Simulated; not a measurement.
A structure relaxed at PBE-D4/def2-SVP, charge 0, doublet:

```xyz
49

B    -0.457   -2.736   -2.032
C    -0.242    1.059   -3.258
C     1.342   -2.821   -0.106
C    -1.054   -2.470    0.536
C    -0.535   -0.104   -0.321
C    -1.724   -0.536    1.974
C     0.743   -0.912    1.488
C    -1.589    1.781    1.157
C     0.978   -0.360   -0.785
C     1.625    1.950   -1.778
C     0.887    1.515    0.629
C    -0.774    2.345   -1.127
C     0.011    1.015    2.945
C    -0.115   -3.029   -0.540
C     0.188    2.133   -2.314
C     1.558   -1.344    0.261
C    -0.702   -1.020    0.937
C    -0.559    1.408    0.080
C    -1.427    0.904    2.400
C     1.016    0.575    1.866
C     1.690    0.998   -0.576
H     0.388   -2.897   -2.899
H    -1.606   -2.511   -2.378
H    -1.310    0.850   -3.421
H     0.477    0.625   -3.971
H     2.039   -3.110   -0.921
H     1.593   -3.451    0.776
H    -2.108   -2.496    0.185
H    -1.008   -3.094    1.457
H    -1.283   -0.336   -1.106
H    -2.752   -0.604    1.556
H    -1.692   -1.223    2.848
H     0.907   -1.562    2.376
H    -2.619    1.677    0.750
H    -1.458    2.855    1.412
H     1.065   -0.733   -1.827
H     2.287    1.580   -2.590
H     2.032    2.937   -1.467
H     1.153    2.556    0.918
H    -1.827    2.252   -1.474
H    -0.664    3.388   -0.757
H     0.124    0.382    3.852
H     0.218    2.062    3.257
H    -0.311   -4.140   -0.646
H     0.184    3.090   -2.901
H     2.643   -1.164    0.407
H    -2.148    1.222    3.183
H     2.053    0.653    2.259
H     2.757    0.839   -0.315
```

Q: Give its formula.

A: C20H28B.

Q: Summarise the bond lengths by kind (pairs closer than 1.2 times the sum of covalent radii, bridged metal pairs left out).

A: 26 × C–C 1.49 to 1.60 Å; 1 × B–C 1.56 Å; 26 × C–H 1.10 to 1.13 Å; 2 × B–H 1.22 Å.

Single mean-field runs in def2-SVP are fitted with def2-universal-jkfit.

The PBE-D4/def2-SVP relaxation behind this (49 atoms in its input) took 72 s (wall time) on one NVIDIA H100 GPU, with 2 threads of AMD EPYC 7R13. The command was `dft run in.yaml --threads 2 --pin off --events-out ev --progress --plain --max-ram 32768MiB --backend cuda --devices 0, --max-vram 18GiB`. The host and GPU were shared, and the program was a development build.
